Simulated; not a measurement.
CH4AlNO (`[NH2][Al]1[CH2][O]1`). The species carries charge 0 and has multiplicity 1.

Cartesian coordinates in Å:
```
N -0.830 1.044 -1.427
Al -0.103 0.131 -0.121
C 0.805 -1.027 1.041
O -0.021 0.096 1.580
H -1.427 1.845 -1.302
H -0.709 0.840 -2.405
H 1.861 -0.926 1.294
H 0.425 -2.004 1.341
```

(1) List the harmonic frequencies (cm⁻¹, unscaled) at PBE0-D4/def2-TZVP. (Estimate.)

(2) Is this a minimum?

(3) Give the ideal-gas thermochemistry at 298.15 K and 1 bar (rigid rotor, harmonic oscillator; point group Cs, symmetry number 1).

(4) And at 400, 500, 600, 800 and 1000 K?

Answers

(1) The calculation gave: 171, 182, 284, 349, 566, 661, 671, 723, 836, 1037, 1103, 1121, 1467, 1561, 3070, 3135, 3615, 3706.

(2) Yes, all 18 modes are real.

(3) Zero-point energy 145.1 kJ/mol; H(298) − E = 162.1 kJ/mol; entropy 303.5 J/(mol·K), of which translation 162.4, rotation 102.2, vibration 38.9; G(298) − E = 71.6 kJ/mol.

(4) 
```json
{"T (K)": "400", "H − E (kJ/mol)": "171.5", "S (J/mol/K)": "330.6", "G − E (kJ/mol)": "39.3"}
{"T (K)": "500", "H − E (kJ/mol)": "182.1", "S (J/mol/K)": "354.1", "G − E (kJ/mol)": "5.0"}
{"T (K)": "600", "H − E (kJ/mol)": "193.7", "S (J/mol/K)": "375.2", "G − E (kJ/mol)": "-31.4"}
{"T (K)": "800", "H − E (kJ/mol)": "219.1", "S (J/mol/K)": "411.7", "G − E (kJ/mol)": "-110.3"}
{"T (K)": "1000", "H − E (kJ/mol)": "246.7", "S (J/mol/K)": "442.4", "G − E (kJ/mol)": "-195.7"}
```

Wall-clock times of runs on this molecule (8 atoms): PBE0-D4/def2-TZVP relaxation, 30 s; PBE0-D4/def2-TZVP vibrational analysis, 96 s. They ran on 2 threads of Arm Neoverse V1. The hosts were shared, and the program was a development build.
